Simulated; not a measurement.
Saddle point of CH$_{5}$AlClN, singlet (CH₅AlClN ([CH3][Al]([NH2])[Cl]) → CH₂AlCl ([CH2][Al][Cl]) + NH₃ (still joined by a long Al–N bond); bonds formed: N2–H4; bonds broken: C3–H4; bonds weakened to dative contacts: Al1–N2), PBE0-D4/def2-TZVP structure:

Al1  (-0.942, 0.249, 0.272)
N2  (0.553, 0.822, -0.811)
C3  (0.031, -1.264, 0.698)
H4  (0.876, -0.153, -0.119)
Cl5  (-2.314, 1.740, 0.815)
H6  (0.584, 0.746, -1.820)
H7  (1.086, 1.636, -0.531)
H8  (-0.031, -1.812, 1.636)
H9  (0.157, -1.963, -0.138)
(Å)

Energies are electronic, without zero-point energy. Barriers and step energies count from the start structure reached by relaxing down the imaginary mode; all methods use the PBE0-D4 structures, on which another method's saddle can fall below an end. Computed with an electronic-structure code (basis: def2-TZVPP, with def2-QZVPP for the basis limit); correlated methods freeze the cores. B3LYP uses VWN-RPA correlation. Extrapolation: Hartree–Fock as exp(−7.88 √X), correlation as X^−2.97.

| method | barrier (kcal/mol) | step energy (kcal/mol) |
| --- | --- | --- |
| SPW92 | 61.82 | 54.37 |
| PBE-D4 | ? | 55.13 |
| BLYP-D4 | 69.52 | 56.16 |
| r2SCAN-D4 | 70.95 | 57.87 |
| B97M-V | 74.02 | 58.12 |
| PBE0-D4 | 71.35 | 57.87 |
| B3LYP-D4 | 73.55 | 58.42 |
| r2SCAN0-D4 | 74.23 | 59.52 |
| BHLYP-D4 | 79.57 | 61.30 |
| CAM-B3LYP-D4 | 76.13 | 60.46 |
| wB97X-V | 76.67 | 60.72 |
| wB97M-V | ? | 59.09 |
| B2PLYP | ? | 58.65 |
| PBE-QIDH | 74.88 | 59.48 |
| RPA on PBE | 73.59 | 56.39 |
| HF | 89.41 | 64.01 |
| MP2 | 74.28 | 58.77 |
| CCSD | 77.83 | 59.16 |
| CCSD(T) | 74.91 | 57.65 |

(1) Fill in the withheld barriers. (An estimate is asked for; the value comes from the calculation.)

No T1 diagnostic of these runs exceeds 0.014.

## Answers

(1) The calculation gives: wB97M-V 74.76; B2PLYP 74.59; PBE-D4 66.16 kcal/mol. Each is the energy of the saddle less that of the start structure, by the same method.

For comparison, the barrier by CCSD(T) at an estimated basis limit (MP2 extrapolated from triple and quadruple zeta, plus CCSD(T) − MP2 in triple zeta) is 75.18 kcal/mol.

Labels in which every atom is bracketed show which atoms are joined, not bond orders.

For scale, one of the runs: CCSD(T)/def2-TZVPP, 216 basis functions, launched by `dft run in.yaml --threads 4 --pin off --events-out ev --progress --plain --max-ram 9574MiB`. The run took 47 s on 4 CPU threads of an Arm Neoverse V1 (shared host), with 3 GiB of host memory at its peak.
